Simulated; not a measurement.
All-electron atom: Cr2+ in [Ar] 3d3.25 4s0.75 (fractional occupations, a model configuration). All-electron calculation, scalar-relativistic Kohn-Sham, SCAN, spin-unpolarised, spherical densities, finite nucleus; meta-GGA in the generalised Kohn-Sham scheme; Fermi nuclear charge, rms radius 3.6452 fm. Program: a radial shooting solver on a logarithmic mesh with Libxc functionals.

Normalised radial functions P(r) = r R(r), r in bohr:

r             2p       3p      3d
0.003535  0.0056   0.0021  0.0000
0.004603  0.0093   0.0034  0.0000
0.005994  0.0152   0.0056  0.0000
0.007805  0.0250   0.0092  0.0001
0.01016   0.0407   0.0149  0.0001
0.01323   0.0659   0.0242  0.0002
0.01723   0.1058   0.0388  0.0005
0.02244   0.1676   0.0615  0.0011
0.02922   0.2611   0.0956  0.0022
0.03804   0.3978   0.1452  0.0045
0.04954   0.5887   0.2139  0.0091
0.06451   0.8393   0.3023  0.0181
0.08399   1.1432   0.4054  0.0348
0.1094    1.4674   0.5054  0.0645
0.1424    1.7494   0.5687  0.1150
0.1854    1.9014   0.5468  0.1943
0.2415    1.8389   0.3885  0.3092
0.3144    1.5369   0.0718  0.4583
0.4094    1.0703  -0.3645  0.6289
0.5331    0.5936  -0.8008  0.7889
0.6942    0.2499  -1.0754  0.8932
0.9039    0.0752  -1.0784  0.8998
1.177     0.0147  -0.8405  0.7999
1.533     0.0016  -0.5075  0.6265
1.996     0.0001  -0.2305  0.4239
2.599     0.0000  -0.0743  0.2407
3.384     0.0000  -0.0160  0.1085
4.406     0.0000  -0.0023  0.0367
5.737     0.0000  -0.0002  0.0081
7.471     0.0000  0.0000  0.0010

2p: eigenvalue -594.10 eV, 0 radial nodes, <r> = 0.260 bohr, 90 % of the charge inside 0.426 bohr. 3p: eigenvalue -72.875 eV, 1 radial node at r = 0.330 bohr, <r> = 0.945 bohr, 90 % of the charge inside 1.45 bohr. 3d: eigenvalue -26.826 eV, 0 radial nodes, <r> = 1.16 bohr, 90 % of the charge inside 1.96 bohr.

Time and hardware: the calculation behind this took 0.07 s (wall time) on one thread (processor not recorded).
